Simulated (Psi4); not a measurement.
rhenium atom (Re), sextet (core potentials on Re). Base run: PBE0/def2-TZVPD run with Psi4.

Psi4 was given this input:
```
memory 2 GB

molecule {
0 6
  Re    0.00000000    0.00000000    0.00000000
}

set basis def2-tzvpd
set reference uks

energy('pbe0')
print_variables()
```

The base run was repeated with changes; each row names its change, and settings that it needs were set with it.

```csv
change,ΔE vs base (µEh),basis functions,orbitals kept,SCF cycles
base,0.0,43,43,11
s_orthogonalization = partialcholesky,0.0,43,43,10
s_tolerance = 1e-4 (with s_orthogonalization canonical),0.0,43,43,11
s_tolerance = 1e-2 (with s_orthogonalization canonical),0.0,43,43,11
puream = off,-389,49,49,11
s_tolerance = 1e-6 (with s_orthogonalization canonical),0.0,43,43,11
s_orthogonalization = symmetric,0.0,43,43,11
s_tolerance = 1e-5 (with s_orthogonalization canonical),0.0,43,43,11
s_tolerance = 1e-3 (with s_orthogonalization canonical),0.0,43,43,11
```

Open shells are given as the SCF converged; they aren't shown to be the lowest states, and a large step between rows can be another state.
